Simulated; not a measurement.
Ideal-gas functions of `[CH3][AlH][N]=C=O` at 400 K and 1 bar, from a frequency run at PBE0-D4/def2-TZVP.

Molar mass 85.04 g/mol, point group C1 (symmetry number 1), electronic degeneracy 1, moments of inertia 31.542, 307.288, 335.73 u Å². Harmonic wavenumbers (cm⁻¹, unscaled): 15, 42, 84, 200, 394, 529, 613, 644, 659, 673, 677, 760, 1223, 1437, 1441, 1496, 1953, 2395, 3040, 3114, 3135.

Use S(trans) = R[1.5 ln M + 2.5 ln T − 1.1517]; rotational temperatures θ = 24.2544 K / I; S(rot) = R[ln(√π/σ · √(T³/θAθBθC)) + 1.5]; for each mode x = 1.438777 ν̃/T, S = R[x/(eˣ − 1) − ln(1 − e⁻ˣ)] and H = RT x/(eˣ − 1); 1 cm⁻¹ = 0.0119627 kJ/mol; R = 8.31446 J/(mol·K).

**Question.** By hand: the entropy, in J/(mol·K).

**Answer.** Translation 170.4. Rotation: θ = 0.769, 0.0789, 0.0722 K, giving 114.5. Vibration, mode by mode: 32.59, 24.04, 18.30, 11.23, 6.08, 4.12, 3.24, 2.97, 2.85, 2.74, 2.71, 2.14, 0.56, 0.29, 0.29, 0.25, 0.06, 0.01, 0.00, 0.00, 0.00, in all 114.5. Electronic 0.0. Sum 399.4 J/(mol·K).

**Question.** By hand: H − E and G − E in kJ/mol, counted from the electronic energy.

**Answer.** Zero-point energy ½ × 24524 × 0.0119627 = 146.7; thermal vibration 19.3; translation, rotation and pV give 4 RT = 13.3. H − E = 179.3 kJ/mol, and G − E = 179.3 − 400 × 399.4/1000 = 19.5 kJ/mol.

Vibration gives 29 % of the entropy, 74.9 J/(mol·K) of it from the modes under 150 cm⁻¹: soft modes count most, and the harmonic formula is weakest for them. The sum counts one conformer and one mirror image; others add a mixing term.

Wall times of runs on this molecule (9 atoms): PBE0-D4/def2-TZVP relaxation, 14 s; PBE0-D4/def2-TZVP vibrational analysis, 87 s. They ran on 2 threads (processor not recorded). The program was a development build.
